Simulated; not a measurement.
Reactions of `CCC(=O)CC(C)=O`.

Isolated molecules relaxed with PBE0-D4/def2-TZVP; ΔE leaves out vibrations. CCSD(T)/CBS adds triple-zeta CCSD(T) − MP2 to the extrapolated MP2 energy (def2 sets, frozen cores). This one scheme is used for every species. DFT in def2-TZVPP. B3LYP here is the variant with VWN-RPA as its local correlation; programs differ in this. Elements past krypton have def2 core potentials. For Ga, Se, Sn, Ti outer-core shells are correlated without core-valence functions, which leaves a few kJ/mol of doubt a bond. Scalar relativity is left out up to krypton. Each species was taken in one conformer, which may not be the lowest. Close contacts that the SMILES don't draw, and that count in the energies: Sn···O 2.65 Å in `CC(=O)[O][SnH3]`.

```csv
reaction,CCSD(T)/CBS(def2) (kJ/mol)
`CCC(=O)CC(C)=O` + `[OH][Ga]([F])[Cl]` → `CC[O][Ga]([F])[Cl]` + `CC(=O)CC=O`,83
`CCC(=O)CC(C)=O` + `[OH][Ti]([F])([F])[F]` → `CC[O][Ti]([F])([F])[F]` + `CC(=O)CC=O`,?
`CCC(=O)CC(C)=O` + `[OH][SnH3]` → `CC(=O)[O][SnH3]` + `CCC(C)=O`,-77
`CCC(=O)CC(C)=O` + `c1ccccc1` → `CC(=O)CC(=O)c1ccccc1` + `CC`,?
`CCC(=O)CC(C)=O` + `C=CCC` → `C=C(C)CC` + `CC(=O)CC(C)=O`,-10
`CCC(=O)CC(C)=O` + `FB(Cl)[SeH]` → `C[Se]B(F)Cl` + `CC(=O)CC(C)=O`,0
`CCC(=O)CC(C)=O` + `CNC` → `CCC(=O)N(C)C` + `CC(C)=O`,-56
```

Task: Fill in the missing values. (Estimate.)

Result: The calculation gave: `CCC(=O)CC(C)=O` + `[OH][Ti]([F])([F])[F]` → `CC[O][Ti]([F])([F])[F]` + `CC(=O)CC=O`: +59.0 kJ/mol; `CCC(=O)CC(C)=O` + `c1ccccc1` → `CC(=O)CC(=O)c1ccccc1` + `CC`: -10.4 kJ/mol.

Largest T1 diagnostic: 0.023, for `[OH][Ti]([F])([F])[F]`.

Wall-clock times of runs on species here (5 to 22 atoms): PBE0-D4/def2-TZVPP single point (20 runs), 0.65 to 7.5 s each on 2 to 8 threads, plus one NVIDIA H100 GPU for 5 of the runs; PBE0-D4/def2-TZVP vibrational analysis (16 runs), 20 s to 3.7 min each on 2 to 8 threads, plus one NVIDIA H100 GPU for 2 of the runs. They ran on various AMD EPYC, Arm Neoverse and Intel Xeon processors (where recorded). Some hosts and some GPUs were shared, and the program was a development build.
